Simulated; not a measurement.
**Molecular dynamics of BClFH$_{2}$N**

The input (input.yaml):

```yaml
crystal:
  periodic: [false, false, false]
  atoms:
    - { symbol: B, position_ang: [0.012244, -0.011467, 0.069963] }
    - { symbol: "N", position_ang: [0.01423, 0.001046, 1.470759] }
    - { symbol: H, position_ang: [-0.841616, -0.071452, 2.01586] }
    - { symbol: H, position_ang: [0.864933, 0.083134, 2.018781] }
    - { symbol: Cl, position_ang: [1.547927, 0.120258, -0.83187] }
    - { symbol: F, position_ang: [-1.130018, -0.121519, -0.623492] }
basis:
  gaussian: { orbitals: "6-31G*" }
hamiltonian:
  xc: pbe
  dispersion: d4
md:
  timestep: 1.0
  n_steps: 150
  ensemble: nvt_langevin
  temperature: 300.0
  initial_velocities: maxwell_boltzmann
  seed: 906
  friction: 0.05
  masses: [{ species: H, mass: 2.014 }]
```

Run as:

```bash
$ dft run input.yaml --threads 1 --pin off --max-ram 2048MiB --backend cpu --events-out ev --progress --plain --runs-dir out
```

It starts from a relaxed structure.

Output, in part (step lines, the closing report, with atoms numbered from 0):

```
md step     0: t =     0.00 fs  T =   250.0 K  F+E_penalty+E_count = -17431.27609874 eV  E_kin = 0.193890 eV  (25 SCF iters)
[... lines left out ...]
Total energy: -17431.17854892 eV, -640.5839963956 hartree
Atom 0 at     0.076992     0.183363     0.020511 Å, force    -0.100856     0.293711    -0.663646 eV/Å
Atom 1 at     0.162064     0.485745     1.381861 Å, force    -0.377988    -0.342015     0.986591 eV/Å
Atom 2 at    -0.651289     0.450580     2.043229 Å, force     0.990360    -0.027328    -0.819904 eV/Å
Atom 3 at     1.089249     0.425893     1.818393 Å, force    -0.455825     0.229449     0.055833 eV/Å
Atom 4 at     1.512992     0.233605    -1.032268 Å, force     0.453678    -0.087564     0.114705 eV/Å
Atom 5 at    -1.060100    -0.032734    -0.646216 Å, force    -0.509370    -0.066252     0.326421 eV/Å
Dipole moment:    -0.083435    -0.009612     0.665824 e Å
```

The steps, from the saved trajectory:

```csv
time (fs),T (K),potential energy less start (eV)
0,250,0.000
5,153,0.063
10,194,0.056
15,183,0.106
20,178,0.106
25,132,0.105
30,188,0.115
35,269,0.100
40,235,0.068
45,252,0.148
50,199,0.201
55,334,0.219
60,258,0.188
65,437,0.135
70,249,0.149
75,232,0.090
80,220,0.078
85,150,0.117
90,186,0.083
95,222,0.051
100,202,0.085
105,137,0.112
110,172,0.127
115,311,0.095
120,265,0.178
125,310,0.177
130,326,0.175
135,132,0.207
140,236,0.119
145,156,0.160
150,274,0.098
```

All steps were run. The mean temperature of the second half is 25 % below the set value. A run of 0.15 ps of so small a system gives no equilibrium averages.

The same pairs are bonded in the first frame and the last. Pairs count as bonded within 1.25 times the sum of covalent radii (0.12 Å more for H–H).

Last frame:

```xyz
6
Properties=species:S:1:pos:R:3
B 0.077 0.183 0.021
N 0.162 0.486 1.382
H -0.651 0.451 2.043
H 1.089 0.426 1.818
Cl 1.513 0.234 -1.032
F -1.060 -0.033 -0.646
```

Run time: 3.7 min on 1 thread of Arm Neoverse V1, with other jobs on the host, peak memory 0.11 GiB.
